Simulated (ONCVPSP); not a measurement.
**Logarithmic derivatives: selenium, ONCV**

| Property | Result |
| --- | --- |
| Element | selenium |
| Generator | ONCVPSP 4.0.1 |
| Type | optimised norm-conserving Vanderbilt (ONCV) |
| Functional | PBE |
| Relativity | scalar-relativistic |
| Frozen core | [Ar] 3d10 |
| Valence charge | 6 |
| Reference configuration | 4s2 4p3 (charge +1) |
| Partial waves | 4s: rc 1.60 bohr, ncon 4, nbas 7, qcut 4.8 1/bohr, 3 projectors, debl 1.6 Ha; 4p: rc 1.70 bohr, ncon 4, nbas 8, qcut 5.9 1/bohr, 2 projectors, debl 1.4 Ha; d scattering state at 0.02 Ha: rc 1.65 bohr, ncon 3, nbas 7, qcut 5.3 1/bohr, 2 projectors, debl 3.4 Ha |
| Local potential | polynomial inside 1.25 bohr (lpopt 5, dvloc0 6 Ha) |
| Core correction | Teter function, fcfact 6, rcfact 1.65 |

The phase is arctan(r·R′/R) of the radial function R(r), unwrapped; energies in Ha, scanned from -2 to 5 Ha. A pole is an energy at which the radial function vanishes at the test radius. The pseudo phase is shifted by a multiple of π to meet the all-electron one at the reference energy, and phase errors are pseudo minus all-electron; the curves can meet again beyond the range given. Levels narrower than the energy grid can be missing from the lists of poles.

| channel | radius (bohr) | reference energy (Ha) | poles, all-electron | poles, pseudo | unbroken range about the reference energy with phases within 0.05 rad | phase error 1 Ha above the reference energy (rad) |
| --- | --- | --- | --- | --- | --- | --- |
| s | 1.62 | -0.99 | 1.63 | 1.63 | the whole range | -0.000 |
| p | 1.72 | -0.57 | 1.98 | 1.98 | below 4.1 | -0.000 |
| d | 1.67 | 0.02 | 3.82 | 3.82 | above -1.5 | -0.011 |

Phases in the s channel:

```csv
E (Ha),all-electron,pseudo
-1.98,0.298,0.298
-1.80,0.059,0.059
-1.62,-0.206,-0.206
-1.44,-0.462,-0.462
-1.26,-0.683,-0.683
-1.08,-0.860,-0.860
-0.90,-0.996,-0.996
-0.72,-1.102,-1.102
-0.54,-1.185,-1.185
-0.36,-1.251,-1.251
-0.18,-1.305,-1.305
0.00,-1.350,-1.350
0.18,-1.387,-1.387
0.36,-1.420,-1.420
0.54,-1.448,-1.448
0.72,-1.473,-1.473
0.90,-1.496,-1.496
1.08,-1.516,-1.516
1.26,-1.536,-1.536
1.44,-1.553,-1.553
1.62,-1.570,-1.570
1.80,-1.586,-1.586
1.98,-1.601,-1.601
2.16,-1.616,-1.616
2.34,-1.631,-1.631
2.52,-1.646,-1.646
2.70,-1.662,-1.662
2.88,-1.677,-1.677
3.06,-1.694,-1.694
3.24,-1.711,-1.711
3.42,-1.729,-1.729
3.60,-1.749,-1.749
3.78,-1.771,-1.771
3.96,-1.795,-1.796
4.14,-1.823,-1.824
4.32,-1.855,-1.857
4.50,-1.893,-1.897
4.68,-1.938,-1.945
4.86,-1.994,-2.006
```

Cost: the ONCVPSP run behind this took 3.5 s on one thread (processor not recorded).
